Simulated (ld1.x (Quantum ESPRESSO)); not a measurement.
## Cutoff test, Nb (Z = 41), RRKJ

| Quantity | Value |
| --- | --- |
| Element | niobium |
| Generator | ld1.x (Quantum ESPRESSO) 7.5 |
| Type | norm-conserving RRKJ (Kleinman–Bylander form) |
| Functional | PBE |
| Relativity | scalar-relativistic |
| Frozen core | [Ar] 3d10 |
| Valence charge | 13 |
| Reference configuration | 4s2 4p6 4d4 5s1 5p0 |
| Partial waves | 4p (bound): rc 1.65 bohr; 4d (bound): rc 2.75 bohr; 4s (bound): rc 1.15 bohr |
| Local potential | the s channel |
| Core correction | none |
| rho0 | 0.005 |

Occupied shells without a wave of their own: 5s. They enter only through the test configuration that unscreens the potential.

The pseudo-atom Hamiltonian at the reference potential is diagonalised in spherical Bessel functions j_l(qr) that vanish at 20 bohr, with q² up to the cutoff. All-electron valence levels (Ry): 4p -2.5372, 5p -0.0816, 4d -0.2235, 4s -4.2918, 5s -0.2927.

Task: How do the lowest levels (Ry) of each channel move with the cutoff, and are there ghosts?

Result:

```json
{"cutoff (Ry)": "8", "p #1": "-2.0943", "p #2": "-0.0580", "d #1": "-0.0461", "d #2": "0.0618", "s #1": "-3.4613", "s #2": "-0.2224", "s #3": "0.0140", "f #1": "0.1018", "Σ f·Δε (mRy)": "5102.2"}
{"cutoff (Ry)": "12", "p #1": "-2.4242", "p #2": "-0.0748", "d #1": "-0.1668", "d #2": "0.0531", "s #1": "-3.6080", "s #2": "-0.2302", "s #3": "0.0129", "f #1": "0.1018", "Σ f·Δε (mRy)": "2338.8"}
{"cutoff (Ry)": "21", "p #1": "-2.5253", "p #2": "-0.0831", "d #1": "-0.2231", "d #2": "0.0514", "s #1": "-4.0458", "s #2": "-0.2674", "s #3": "0.0075", "f #1": "0.1018", "Σ f·Δε (mRy)": "594.4"}
{"cutoff (Ry)": "30", "p #1": "-2.5280", "p #2": "-0.0833", "d #1": "-0.2234", "d #2": "0.0514", "s #1": "-4.2164", "s #2": "-0.2865", "s #3": "0.0049", "f #1": "0.1018", "Σ f·Δε (mRy)": "216.4"}
{"cutoff (Ry)": "40", "p #1": "-2.5342", "p #2": "-0.0833", "d #1": "-0.2235", "d #2": "0.0514", "s #1": "-4.2592", "s #2": "-0.2931", "s #3": "0.0040", "f #1": "0.1018", "Σ f·Δε (mRy)": "86.7"}
{"cutoff (Ry)": "50", "p #1": "-2.5369", "p #2": "-0.0833", "d #1": "-0.2235", "d #2": "0.0514", "s #1": "-4.2607", "s #2": "-0.2933", "s #3": "0.0040", "f #1": "0.1018", "Σ f·Δε (mRy)": "67.4"}
{"cutoff (Ry)": "70", "p #1": "-2.5372", "p #2": "-0.0834", "d #1": "-0.2235", "d #2": "0.0514", "s #1": "-4.2779", "s #2": "-0.2945", "s #3": "0.0038", "f #1": "0.1018", "Σ f·Δε (mRy)": "30.3"}
{"cutoff (Ry)": "90", "p #1": "-2.5372", "p #2": "-0.0834", "d #1": "-0.2235", "d #2": "0.0514", "s #1": "-4.2891", "s #2": "-0.2957", "s #3": "0.0037", "f #1": "0.1018", "Σ f·Δε (mRy)": "6.1"}
{"cutoff (Ry)": "110", "p #1": "-2.5373", "p #2": "-0.0835", "d #1": "-0.2235", "d #2": "0.0514", "s #1": "-4.2908", "s #2": "-0.2959", "s #3": "0.0036", "f #1": "0.1018", "Σ f·Δε (mRy)": "2.4"}
{"cutoff (Ry)": "160", "p #1": "-2.5373", "p #2": "-0.0835", "d #1": "-0.2235", "d #2": "0.0514", "s #1": "-4.2916", "s #2": "-0.2960", "s #3": "0.0036", "f #1": "0.1018", "Σ f·Δε (mRy)": "0.8"}
{"cutoff (Ry)": "200", "p #1": "-2.5373", "p #2": "-0.0836", "d #1": "-0.2235", "d #2": "0.0514", "s #1": "-4.2919", "s #2": "-0.2960", "s #3": "0.0036", "f #1": "0.1018", "Σ f·Δε (mRy)": "0.1"}
{"cutoff (Ry)": "400", "p #1": "-2.5373", "p #2": "-0.0836", "d #1": "-0.2235", "d #2": "0.0514", "s #1": "-4.2919", "s #2": "-0.2960", "s #3": "0.0036", "f #1": "0.1018", "Σ f·Δε (mRy)": "0.0"}
```

Result: no extra level below or beside the all-electron valence levels (p, d, s, f tested); 10 mRy is reached at 90 Ry and 1 mRy at 160 Ry.

Its largest configuration-test error is +309 meV.

Time and hardware: the run behind this took 1.8 s of wall time on one thread (processor not recorded).
